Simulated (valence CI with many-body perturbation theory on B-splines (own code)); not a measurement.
**Forbidden lines of Fm XCIV**

Calculated by relativistic CI+MBPT: five valence electrons over a frozen Dirac-Fock core [He], radial functions for each j: 11 s, 11 p, 10 d, 8 f, 5 g, 2 h, with the one-electron correlation potential Σ1 (screened to all orders), the two-electron term Σ2, the three-electron term Σ3, Breit, model QED; selected single and double excitations, second order for the rest, scaled by the run's own slope (own B-spline code, finite nucleus).

The last digits are not significant, and no measured levels were compared; by estimate large intervals hold to a few tenths of a per cent, small ones and those within an open d or f shell to about a per cent. Among the levels kept, up to 7700 cm⁻¹ of a level comes from second order outside the variational space, and about a tenth of that is noise between levels of different J, which matters for small intervals.

Lines 51 to 100 of 101 in falling wavelength, among levels below 234920 × 10³ cm⁻¹, chosen from the decays that carry over 1 % of a level's rate. Wavelengths and rates use the calculated energies. Electric multipoles are in the length gauge, E1 and E2 with the static RPA response of the core. S is in atomic units (e²a₀⁴ for E2 and M2, e²a₀⁶ for E3), for M1 in squared Bohr magnetons. Weak lines are less certain than strong ones. Lines between different terms over intervals too small for the method are left out, as are lines whose strength nearly cancels.

Levels are named by their leading jj configuration (3d3/2^4 stands for four electrons in 3d with j = 3/2), which in mixed levels can hold well under half, so a name can repeat and another be missing. Letters in brackets count levels of one name in rising energy.

```csv
λ vac (Å),Upper,Lower,Type,A (s⁻¹),S (a.u.)
0.7735,(2s^2 2p1/2 2p3/2 3p1/2) J=3/2 [b],(2s^2 2p1/2 2p3/2^2) J=3/2,M1,6.86e+11,4.71e-02
0.7723,(2s^2 2p3/2^2 3p1/2) J=1/2,(2s^2 2p3/2^3) J=3/2,E2,8.32e+12,4.08e-06
0.7723,(2s^2 2p3/2^2 3p1/2) J=1/2,(2s^2 2p3/2^3) J=3/2,M1,7.49e+11,2.56e-02
0.7094,(2s 2p1/2^2 2p3/2 3p3/2) J=7/2,(2s 2p1/2^2 2p3/2^2) J=3/2,E2,5.22e+11,6.70e-07
0.7026,(2s 2p1/2^2 2p3/2 3p3/2) J=7/2,(2s 2p1/2^2 2p3/2^2) J=5/2,E2,4.98e+12,6.09e-06
0.7024,(2s^2 2p1/2 2p3/2 3p3/2) J=3/2 [b],(2s^2 2p1/2 2p3/2^2) J=1/2,E2,3.44e+12,2.10e-06
0.7021,(2s^2 2p1/2 2p3/2 3p3/2) J=5/2 [b],(2s^2 2p1/2 2p3/2^2) J=1/2,E2,3.53e+12,3.23e-06
0.7015,(2s 2p1/2^2 2p3/2 3p3/2) J=1/2 [b],(2s 2p1/2^2 2p3/2^2) J=3/2,E2,1.08e+13,3.26e-06
0.7010,(2s^2 2p1/2^2 3p3/2) J=3/2,(2s^2 2p1/2^2 2p3/2) J=3/2,E2,8.84e+12,5.35e-06
0.7007,(2s^2 2p1/2 2p3/2 3p3/2) J=5/2 [a],(2s^2 2p1/2 2p3/2^2) J=5/2,E2,1.40e+12,1.27e-06
0.7005,(2s^2 2p1/2 2p3/2 3p3/2) J=1/2 [a],(2s^2 2p1/2 2p3/2^2) J=5/2,E2,1.96e+12,5.90e-07
0.7004,(2s^2 2p1/2 2p3/2 3p3/2) J=3/2 [a],(2s^2 2p1/2 2p3/2^2) J=5/2,E2,4.77e+12,2.87e-06
0.7003,(2s^2 2p1/2 2p3/2 3p3/2) J=7/2,(2s^2 2p1/2 2p3/2^2) J=5/2,E2,6.36e+12,7.65e-06
0.7000,(2s^2 2p1/2 2p3/2 3p3/2) J=5/2 [a],(2s^2 2p1/2 2p3/2^2) J=3/2,E2,5.62e+12,5.06e-06
0.6998,(2s^2 2p1/2 2p3/2 3p3/2) J=1/2 [a],(2s^2 2p1/2 2p3/2^2) J=3/2,E2,5.22e+12,1.56e-06
0.6997,(2s^2 2p1/2 2p3/2 3p3/2) J=3/2 [a],(2s^2 2p1/2 2p3/2^2) J=3/2,E2,2.09e+12,1.25e-06
0.6996,(2s^2 2p1/2 2p3/2 3p3/2) J=7/2,(2s^2 2p1/2 2p3/2^2) J=3/2,E2,7.15e+11,8.56e-07
0.6969,(2s^2 2p1/2 2p3/2 3p3/2) J=1/2 [b],(2s^2 2p1/2 2p3/2^2) J=5/2,E2,1.16e+13,3.42e-06
0.6962,(2s^2 2p1/2 2p3/2 3p3/2) J=1/2 [b],(2s^2 2p1/2 2p3/2^2) J=3/2,E2,6.22e+12,1.82e-06
0.6819,(2s 2p1/2^2 2p3/2 3d5/2) J=9/2,(2s 2p1/2^2 2p3/2^2) J=5/2,M2,9.03e+11,1.19e-06
0.6819,(2s 2p1/2^2 2p3/2 3d5/2) J=9/2,(2s 2p1/2^2 2p3/2^2) J=5/2,E3,5.95e+10,1.30e-07
0.6796,(2s^2 2p1/2 2p3/2 3d5/2) J=9/2,(2s^2 2p1/2 2p3/2^2) J=5/2,M2,9.04e+11,1.17e-06
0.6796,(2s^2 2p1/2 2p3/2 3d5/2) J=9/2,(2s^2 2p1/2 2p3/2^2) J=5/2,E3,6.06e+10,1.29e-07
0.5225,(2s^2 2p1/2 2p3/2 3p3/2) J=5/2 [a],(2s^2 2p1/2^2 2p3/2) J=3/2,E2,1.80e+12,3.76e-07
0.5225,(2s^2 2p1/2 2p3/2 3p3/2) J=5/2 [a],(2s^2 2p1/2^2 2p3/2) J=3/2,M1,8.74e+11,2.77e-02
0.5224,(2s^2 2p1/2 2p3/2 3p3/2) J=1/2 [a],(2s^2 2p1/2^2 2p3/2) J=3/2,E2,4.04e+12,2.81e-07
0.5224,(2s^2 2p1/2 2p3/2 3p3/2) J=1/2 [a],(2s^2 2p1/2^2 2p3/2) J=3/2,M1,5.81e+11,6.14e-03
0.5223,(2s^2 2p1/2 2p3/2 3p3/2) J=3/2 [a],(2s^2 2p1/2^2 2p3/2) J=3/2,E2,7.98e+12,1.11e-06
0.5222,(2s^2 2p1/2 2p3/2 3p3/2) J=7/2,(2s^2 2p1/2^2 2p3/2) J=3/2,E2,9.38e+12,2.60e-06
0.5214,(2s^2 2p1/2 2p3/2 3p3/2) J=3/2 [b],(2s^2 2p1/2^2 2p3/2) J=3/2,E2,9.38e+11,1.29e-07
0.5214,(2s^2 2p1/2 2p3/2 3p3/2) J=3/2 [b],(2s^2 2p1/2^2 2p3/2) J=3/2,M1,8.93e+11,1.88e-02
0.5212,(2s^2 2p1/2 2p3/2 3p3/2) J=5/2 [b],(2s^2 2p1/2^2 2p3/2) J=3/2,E2,7.23e+12,1.49e-06
0.5203,(2s^2 2p1/2 2p3/2 3p3/2) J=1/2 [b],(2s^2 2p1/2^2 2p3/2) J=3/2,E2,4.97e+12,3.38e-07
0.5184,(2s^2 2p1/2^2 4p3/2) J=3/2,(2s^2 2p1/2^2 2p3/2) J=3/2,E2,3.82e+12,5.11e-07
0.5132,(2s^2 2p1/2^2 4f5/2) J=5/2,(2s^2 2p1/2^2 2p3/2) J=3/2,E2,1.12e+13,2.14e-06
0.5115,(2s^2 2p1/2^2 4f7/2) J=7/2,(2s^2 2p1/2^2 2p3/2) J=3/2,E2,3.90e+13,9.76e-06
0.5115,(2s 2p1/2^2 2p3/2 3p3/2) J=7/2,(2s^2 2p1/2^2 2p3/2) J=3/2,M2,8.90e+11,2.23e-07
0.5106,(2s^2 2p1/2 2p3/2 3d5/2) J=9/2,(2s^2 2p1/2^2 2p3/2) J=3/2,E3,2.15e+11,6.20e-08
0.5082,(2s 2p1/2^2 2p3/2 3d3/2) J=5/2 [a],(2s^2 2p1/2^2 2p3/2) J=3/2,E2,3.49e+13,6.34e-06
0.5080,(2s 2p1/2^2 2p3/2 3d3/2) J=7/2,(2s^2 2p1/2^2 2p3/2) J=3/2,E2,6.14e+13,1.48e-05
0.5053,(2s 2p1/2^2 2p3/2 3d3/2) J=3/2 [b],(2s^2 2p1/2^2 2p3/2) J=3/2,E2,4.40e+13,5.17e-06
0.5052,(2s 2p1/2^2 2p3/2 3d3/2) J=5/2 [b],(2s^2 2p1/2^2 2p3/2) J=3/2,E2,2.93e+13,5.16e-06
0.5049,(2s 2p1/2^2 2p3/2 3d3/2) J=1/2 [b],(2s^2 2p1/2^2 2p3/2) J=3/2,E2,5.93e+13,3.48e-06
0.4997,(2s 2p1/2^2 2p3/2 3d5/2) J=5/2 [a],(2s^2 2p1/2^2 2p3/2) J=3/2,E2,5.22e+13,8.72e-06
0.4993,(2s 2p1/2^2 2p3/2 3d5/2) J=3/2 [a],(2s^2 2p1/2^2 2p3/2) J=3/2,E2,1.04e+14,1.16e-05
0.4988,(2s 2p1/2^2 2p3/2 3d5/2) J=1/2,(2s^2 2p1/2^2 2p3/2) J=3/2,E2,1.05e+14,5.80e-06
0.4973,(2s 2p1/2^2 2p3/2 3d5/2) J=7/2 [b],(2s^2 2p1/2^2 2p3/2) J=3/2,E2,5.94e+13,1.29e-05
0.4628,(2s^2 2p1/2^2 5p3/2) J=3/2,(2s^2 2p1/2^2 2p3/2) J=3/2,E2,1.65e+12,1.25e-07
0.4600,(2s^2 2p1/2^2 5f7/2) J=7/2,(2s^2 2p1/2^2 2p3/2) J=3/2,E2,2.58e+13,3.80e-06
0.4363,(2s^2 2p1/2^2 6f5/2) J=5/2,(2s^2 2p1/2^2 2p3/2) J=3/2,E2,3.98e+12,3.37e-07
```

Time and hardware: the calculation behind this took 2.2 min of wall time on one thread of Arm Neoverse V1. The host was shared, so the time is rough.
